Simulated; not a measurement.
Eu V, configuration [Kr] 4d10 4f5 5s2 5p5 5f1 (not the ground configuration). Calculated with a radial shooting solver on a logarithmic mesh with Libxc functionals: scalar-relativistic Kohn-Sham, BP86, spin-polarised, spherical densities, finite nucleus; open shells are filled with parallel spins first (spin-orbit coupling, left out, can overturn this in heavy ions); Fermi nuclear charge, rms radius 5.1115 fm.

X-ray form factor f0, the Fourier transform of the density (f0(0) = 59):

sin(theta)/lambda (1/angstrom)  f0 (electrons)
0.05                                    58.263
0.1                                     56.331
0.15                                    53.731
0.2                                     50.822
0.25                                    47.796
0.3                                     44.793
0.4                                     39.277
0.5                                     34.663
0.6                                     30.834
0.8                                     24.840
1                                       20.620
1.25                                    17.242
1.5                                     14.986
2                                       11.322

Time and hardware: the run behind this took 0.27 s (wall time) on one thread (processor not recorded).
